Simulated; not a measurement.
Coulomb parameter of the 5f shell of the nobelium ion No3+ in the model configuration [Rn] 5f12 6d1, as a second difference U = [E(n + 0.5) + E(n - 0.5) - 2 E(n)] / (0.5)^2 with all orbitals relaxed. "Bare": the charge of the atom changes with n. "Screened": the 6d shell takes up the change at fixed total charge, which measures U(5f,5f) + U(6d,6d) - 2 U(5f,6d). Calculated with a radial shooting solver on a logarithmic mesh with Libxc functionals: scalar-relativistic Kohn-Sham, r2SCAN, spin-unpolarised, spherical densities, finite nucleus; meta-GGA in the generalised Kohn-Sham scheme; Fermi nuclear charge, rms radius 5.9 fm (estimated from 0.836 A^(1/3) + 0.57 fm).

| case | configuration | E - E(n) (eV) |
|---|---|---|
| start | [Rn] 5f12 6d1 | 0.000 |
| bare +0.5 | [Rn] 5f12.5 6d1 | -19.005 |
| bare -0.5 | [Rn] 5f11.5 6d1 | 23.220 |
| screened +0.5 | [Rn] 5f12.5 6d0.5 | -8.166 |
| screened -0.5 | [Rn] 5f11.5 6d1.5 | 9.030 |

U(bare) = 16.861 eV, U(screened by 6d) = 3.459 eV, against the Slater integral F0(5f,5f) = 25.277 eV with frozen orbitals.

Cost: 5 timed runs behind this needed 0.12 s of wall time each, on one thread (processor not recorded).
